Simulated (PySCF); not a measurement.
Si(CCH)(H)2(OH) (C2H4OSi), SMILES C#C[SiH2]O. Atoms are numbered in the order given.

```xyz
8

Si    -0.7476    -0.1627     0.2522
O     -1.1893     1.2243    -0.5844
C      1.0553    -0.5054     0.0806
C      2.2620    -0.7112    -0.0333
H     -1.5341    -1.2734    -0.3665
H     -1.0408    -0.0637     1.7252
H     -0.6718     2.0182    -0.3630
H      3.3234    -0.8989    -0.1351
```

Geometry: PBE-D3(BJ)/def2-SVP. The values are those of a single conformer.

Computed with r2SCAN/def2-TZVPD (PySCF).

Mulliken values depend strongly on the basis, most of all with diffuse functions as here. ESP charges are fitted to the potential on shells at 1.4 to 2.0 van der Waals radii. Atomic charges (e):

```
atom  ESP fit  meta-Löwdin  Mulliken    IAO
----  -------  -----------  --------  -----
Si1         ?         0.90      0.38   1.04
O2          ?        -0.74     -0.50  -0.79
C3          ?        -0.32     -0.42  -0.37
C4      -0.32        -0.15      0.11  -0.18
H5      -0.05        -0.10     -0.06  -0.13
H6      -0.11        -0.12     -0.05  -0.15
H7       0.41         0.35      0.31   0.37
H8       0.30         0.18      0.22   0.21
```

What belongs in the gaps? (Estimate from the structure and the level; the computed values follow.)


- Si1, ESP fit: 0.56
- O2, ESP fit: -0.61
- C3, ESP fit: -0.18
